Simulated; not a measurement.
Exchange energies: the exact (Fock) value of the Kohn-Sham orbitals and density-functional approximations, as 100 (|E| - |E exact|)/|E exact|, negative where the magnitude is too small. Species: Es92+ [He] 2s2 2p3; Cd [Kr] 4d10 5s2; Br32+ [He] 2s1. Calculated with a radial shooting solver on a logarithmic mesh with Libxc functionals: non-relativistic Kohn-Sham, LDA (Slater exchange, Perdew-Wang correlation), spin-polarised, spherical densities, point nucleus. Every spin shell is full or empty, so the densities are truly spherical. Functionals are evaluated on that one density, not self-consistently.

| functional | Es92+ | Cd | Br32+ |
|---|---|---|---|
| exact (hartree) | -124.731 | -148.688 | -24.8605 |
| LDA | -9.43 | -4.88 | -13.17 |
| RPBE | -0.16 | -0.18 | +0.16 |
| PW91 | -0.63 | +0.05 | -1.08 |
| OPTX | +0.03 | +1.23 | -0.25 |
| WC | -2.26 | -0.82 | -3.36 |
| B86b | -0.34 | +0.05 | -0.49 |
| TPSS | 0.00 | -0.23 | +0.34 |
| revTPSS | -0.59 | -0.87 | +0.20 |
| r2SCAN | -0.23 | -0.06 | -0.31 |
| MVS | -0.48 | +0.09 | -0.44 |

Time and hardware: 3 timed runs behind this took 0.04 to 0.16 s of wall time each, on one thread (processor not recorded).
